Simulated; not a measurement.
Values are calculated unless marked as measured or tabulated.
The nuclear charge of neutral neptunium is varied continuously with 93 electrons held in [Rn] 5f4 6d1 7s2. Level of theory: scalar-relativistic Kohn-Sham, PBE, spin-polarised, spherical densities, finite nucleus; open shells are filled with parallel spins first (spin-orbit coupling, left out, can overturn this in heavy ions); Fermi nuclear charge, rms radius 5.7436 fm (a radial shooting solver on a logarithmic mesh with Libxc functionals). By the Hellmann-Feynman theorem dE/dZ = E(electron-nucleus)/Z, the electronic potential at the nucleus (averaged over a nucleus of fixed radius). The scalar-relativistic energy here is not variational (the density holds large components alone), so the two differ by a part that grows with Z.

Z	E (hartree)	E(electron-nucleus)/Z (hartree)	HOMO	e(HOMO) (eV)	<r> HOMO (bohr)
92.8	-28589.9269	-780.645	6d	-1.400	3.338
92.9	-28669.0865	-782.074	6d	-2.012	3.233
93	-28748.3937	-783.504	6d	-2.655	3.143
93.1	-28827.8484	-784.934	6d	-3.327	3.064
93.2	-28907.4508	-786.366	6d	-4.026	2.993
93.3	-28987.2011	-787.798	6d	-4.749	2.929
93.4	-29067.0993	-789.232	6d	-5.496	2.870
93.5	-29147.1456	-790.667	6d	-6.266	2.816
93.6	-29227.3401	-792.103	6d	-7.057	2.767
93.7	-29307.6831	-793.541	6d	-7.868	2.720
93.8	-29388.1746	-794.980	6d	-8.700	2.677
93.9	-29468.8148	-796.420	6d	-9.550	2.637
94	-29549.6039	-797.862	7s	-10.382	3.527

The central difference of E at Z = 93 is -793.809 hartree, to compare with the third column; the second derivative is -14.8 hartree.

Timing: 13 timed runs behind this took 0.26 to 0.29 s of wall time each (median 0.27 s), on one thread (processor not recorded).
